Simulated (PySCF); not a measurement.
## $^{17}$O chemical shifts

- shielding tensors at PBE0/pcSseg-1 (GIAO)
- GFN2-xTB geometry
- code: PySCF 2.14
- relativity neglected, rapidly exchanging positions averaged, gas phase, a single conformation

Shieldings were converted by a linear fit to measured shifts: $^{17}$O: δ = 266.70 − 0.911σ (rms 10.7 ppm, 155 shifts, 12.2 ppm with the 3 outliers that the fit left out vs liquid water, solution or neat liquid). Occasional misses reach two or three times the rms, and more in compound classes unlike the fitted ones.

(1) Give the $^{17}$O shifts of `[H]/N=C\c1cc[n+]([O-])cc1`, `[SiH3]OC=C1CC1`.

(2) Order these by $^{17}$O shift, lowest first.
A. COc1cnn(C(C)C)n1
B. Cc1occ(C(C)C)p1
C. C=C[Si@H](O)[SiH2]CN=C
D. CC(C)c1ccsc1C(=O)Cl
E. CC(=O)CP1CC=CC1

## Answers

(1) 
| compound | environment | δ (ppm) |
| --- | --- | --- |
| [H]/N=C\c1cc[n+]([O-])cc1 | oxygen bonded to N | 431.7 |
| [SiH3]OC=C1CC1 | oxygen bonded to C, Si | 35.7 |

(2) C (-18.1 ppm, oxygen bonded to Si, H), A (28.2 ppm, ether oxygen), B (295.9 ppm, aromatic ring oxygen), D (447.0 ppm, carbonyl oxygen), E (579.2 ppm, ketone oxygen).

Run times: 7 timed runs behind this (PBE0/pcSseg-1 NMR shielding; inputs of 14 to 21 atoms) took 23 s to 2.3 min of wall time each (median 42 s), on one thread of various Arm Neoverse and Intel Xeon processors (where recorded). Some hosts were shared with other jobs, which can slow a run.
